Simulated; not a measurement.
Ideal-gas functions of CHBF4O, SMILES `FBOC(F)(F)F` at 800 K and 1 bar, from a frequency run at PBE0-D4/def2-TZVP.

Molar mass 115.82 g/mol, point group Cs (symmetry number 1), electronic degeneracy 1, moments of inertia 93.278, 316.137, 321.41 u Å². Harmonic wavenumbers (cm⁻¹, unscaled): 78, 121, 170, 391, 439, 440, 618, 631, 695, 910, 922, 1100, 1192, 1231, 1258, 1321, 1443, 2695.

Use S(trans) = R[1.5 ln M + 2.5 ln T − 1.1517]; rotational temperatures θ = 24.2544 K / I; S(rot) = R[ln(√π/σ · √(T³/θAθBθC)) + 1.5]; for each mode x = 1.438777 ν̃/T, S = R[x/(eˣ − 1) − ln(1 − e⁻ˣ)] and H = RT x/(eˣ − 1); 1 cm⁻¹ = 0.0119627 kJ/mol; R = 8.31446 J/(mol·K).

**Question.** By hand: the entropy, in J/(mol·K).

**Answer.** Translation 188.6. Rotation: θ = 0.26, 0.0767, 0.0755 K, giving 127.6. Vibration, mode by mode: 24.65, 21.01, 18.20, 11.41, 10.49, 10.47, 7.85, 7.70, 6.98, 5.09, 5.00, 3.88, 3.40, 3.22, 3.10, 2.84, 2.39, 0.38, in all 148.1. Electronic 0.0. Sum 464.3 J/(mol·K).

**Question.** By hand: H − E and G − E in kJ/mol, counted from the electronic energy.

**Answer.** Zero-point energy ½ × 15655 × 0.0119627 = 93.6; thermal vibration 57.7; translation, rotation and pV give 4 RT = 26.6. H − E = 177.9 kJ/mol, and G − E = 177.9 − 800 × 464.3/1000 = -193.5 kJ/mol.

Vibration gives 32 % of the entropy, 45.7 J/(mol·K) of it from the modes under 150 cm⁻¹: soft modes count most, and the harmonic formula is weakest for them. The sum counts one conformer and one mirror image; others add a mixing term.

Wall-clock times of runs on this molecule (8 atoms): PBE0-D4/def2-TZVP relaxation, 16 s; PBE0-D4/def2-TZVP vibrational analysis, 83 s. They ran on 4 threads of Intel Xeon Platinum 8488C. The hosts were shared, and the program was a development build.
